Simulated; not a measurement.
Several starts with the same atoms were relaxed. C3H9OSi, drawn as [CH2][Si](C)(C)O. Multiplicity 2 throughout.

Atoms are numbered as in this geometry, which each start damages in one way:

```xyz
14

C      0.5593     1.6811    -0.7434
Si    -0.0017     0.2186     0.2387
C     -1.4852    -0.6126    -0.6445
C      1.3699    -1.0813     0.4724
O     -0.4037     0.6352     1.7716
H      0.5084     2.6913    -0.3802
H      0.9634     1.5891    -1.7365
H     -2.3139     0.0777    -0.7736
H     -1.8479    -1.4608    -0.0718
H     -1.2022    -0.9722    -1.6271
H      0.9977    -1.9424     1.0173
H      2.2058    -0.6712     1.0286
H      1.7415    -1.4249    -0.4870
H     -1.0916     1.2723     1.9355
```
Charge 0, spin multiplicity 2.

A. bond C1-H6 stretched by 1.4 A
B. positions of C4 and O5 exchanged
C. bond O5-H14 stretched by 1.4 A
D. all coordinates scaled by 0.88

Q: Which starts end as the molecule drawn (same bond graph) with PBE0/def2-TZVP, unrestricted?

A: A, C, D. The others end as: B → complex of C3H7Si + H2O (closest contact C···H 2.4 Å).

```json
[
 {"": "A", "first stationary point": "minimum", "ΔE (kcal/mol)": "0.0"},
 {"": "B", "first stationary point": "minimum of the loosely bound pieces", "ΔE (kcal/mol)": "64.5"},
 {"": "C", "first stationary point": "minimum", "ΔE (kcal/mol)": "0.0"},
 {"": "D", "first stationary point": "minimum", "ΔE (kcal/mol)": "0.0"}
]
```

ΔE is the electronic energy of the final structure above the lowest one found. Bonds are judged by distance (1.2 times the sum of covalent radii, 1.32 for bridging hydrogen, 1.5 where pieces are held stiffly; atoms across a flat four-ring of two O, N, S or halogen bridges, and doubly bridged s-block atoms, are not joined). These are local relaxations, not a global search.
B: Which piece holds the spin is not read from the run.
B: Distances between the pieces and their soft modes are only loosely converged.
